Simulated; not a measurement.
`C[CH2][Al]([OH])[Cl]` + HBr → `C[CH2][Al]([Cl])[Br]` + H₂O at 600 K and 1 bar (ligand exchange at the Al–O bond).

Gas-phase electronic energies from the program, PBE0-D4/def2-TZVP geometries. CBS: MP2 limit from def2 TZ/QZ plus the TZ coupled-cluster correction, frozen cores. This one scheme is used for every species. For Br outer-core shells are correlated without core-valence functions, which leaves a few kJ/mol of doubt a bond. Scalar relativity is left out up to krypton. One conformer a species, not always the lowest.

| species | CCSD(T)/CBS energy (Eh) | H − E (kJ/mol) | S (J/(mol·K)) |
| --- | --- | --- | --- |
| `C[CH2][Al]([OH])[Cl]` | -856.82954 | 276.2 | 471.3 |
| HBr | -2573.91920 | 33.5 | 219.1 |
| `C[CH2][Al]([Cl])[Br]` | -3354.38028 | 239.9 | 477.9 |
| H₂O | -76.37941 | 76.8 | 212.8 |

H − E and S are ideal-gas, rigid-rotor, harmonic terms from PBE0-D4/def2-TZVP, for one conformer and one mirror image of each species. 1 Eh = 2625.50 kJ/mol, R = 8.31446 J/(mol·K).

**Question.** By hand: ΔE, ΔH, ΔS and ΔG.

**Answer.** ΔE = (-3354.38028) + (-76.37941) − (-856.82954) − (-2573.91920) = -0.01095 Eh = -28.7 kJ/mol. Δ(H − E) = 239.9 + 76.8 − 276.2 − 33.5 = 7.0, so ΔH = -21.7 kJ/mol. ΔS = 477.9 + 212.8 − 471.3 − 219.1 = 0.3 J/(mol·K). ΔG = -21.7 − 600 × (0.3)/1000 = -21.9 kJ/mol.

**Question.** By hand: the equilibrium constant, and the temperature at which ΔG would vanish if ΔH and ΔS stayed fixed.

**Answer.** log₁₀ K = −ΔG/(RT ln 10) = 1.9. ΔH and −TΔS have one sign here, so there is no such temperature.

The number of gas molecules stays the same, so ΔS is small and ΔH decides. A doubt of 5 kJ/mol in ΔE shifts log₁₀ K by 0.4 here. Other conformers and mirror images would add mixing entropy, several J/(mol·K) or more a flexible species. Modes under 60 cm⁻¹, often nearly free rotors, make the harmonic entropy too high. These are equilibria of isolated gas molecules and say nothing of rates. Largest T1 diagnostic: 0.010 (customary marks: 0.02 for closed shells, 0.045 for open ones).

ΔS is within the doubt of such terms, so its sign, and with it that verdict, could turn.

Wall-clock times of runs on species here (2 to 11 atoms): PBE0-D4/def2-TZVP relaxation (4 runs), 0.8 to 84 s each; PBE0-D4/def2-TZVP vibrational analysis (4 runs), 0.8 s to 5.9 min each. They ran on 2 to 4 threads of various AMD EPYC and Arm Neoverse processors (where recorded). Some hosts were shared, so the times are rough. The program was a development build.
